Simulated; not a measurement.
System: GePH4, charge 0, doublet. GePH4 (SMILES [PH2][GeH2], doublet).
B3LYP-D3(BJ)/def2-TZVP minimum from the program:
```xyz
6

Ge    -0.5522     0.5308     0.0052
P      1.1261    -1.0923     0.0070
H     -0.2893     1.4827     1.2051
H     -1.9043    -0.1883     0.2692
H      2.1573    -0.2529    -0.4838
H      0.8147    -1.6419    -1.2618
```
Charge 0, spin multiplicity 2.

Total energies in hartree. UHF or UKS for unpaired electrons; spin-orbit terms are left out. Cores are frozen in correlated methods (noble-gas shells, and filled d and f shells in the p block). No relativity. Where a partner has so few electrons that a lower coupled-cluster level is exact, that level stands in.

| species | HF/def2-TZVPP | CCSD(T)/def2-TZVPP | HF/def2-QZVPP | CCSD(T)/def2-QZVPP | CCSDT(Q)/def2-TZVPP |
|---|---|---|---|---|---|
| 1: GePH4 (SMILES [PH2][GeH2], doublet) | -2418.41528 | -2418.73146 | -2418.46736 | -2418.80033 | -2418.73352 |
| 2: Ge (triplet) | -2075.32100 | -2075.38759 | -2075.36298 | -2075.43218 | -2075.38813 |
| 3: P (quartet) | -340.70986 | -340.81484 | -340.71904 | -340.82905 | -340.81575 |
| 4: H (doublet) | -0.49981 | -0.49981 | -0.49998 | -0.49998 | -0.49981 |

Problem. Work out the atomisation energy (electronic, to ground-state atoms) in kcal/mol: take Hartree-Fock from def2-QZVPP, extrapolate the CCSD(T) correlation energy as X^-3 (X = 3, 4), and add CCSDT(Q) - CCSD(T) in def2-TZVPP. 1 hartree = 627.51 kcal/mol.

Solution. 
Species 1: correlation (64·(-0.33297) - 27·(-0.31618))/37 = -0.34522; step -0.00206; E1 = -2418.46736 + (-0.34522) + (-0.00206) = -2418.81464
Species 2: correlation (64·(-0.06920) - 27·(-0.06659))/37 = -0.07110; step -0.00054; E2 = -2075.36298 + (-0.07110) + (-0.00054) = -2075.43462
Species 3: correlation (64·(-0.11001) - 27·(-0.10498))/37 = -0.11368; step -0.00091; E3 = -340.71904 + (-0.11368) + (-0.00091) = -340.83363
Species 4: correlation (64·(0.00000) - 27·(0.00000))/37 = 0.00000; step +0.00000; E4 = -0.49998 + (0.00000) + (+0.00000) = -0.49998
-1·E1 +1·E2 +1·E3 +4·E4 = 0.54647 hartree = 342.9 kcal/mol.
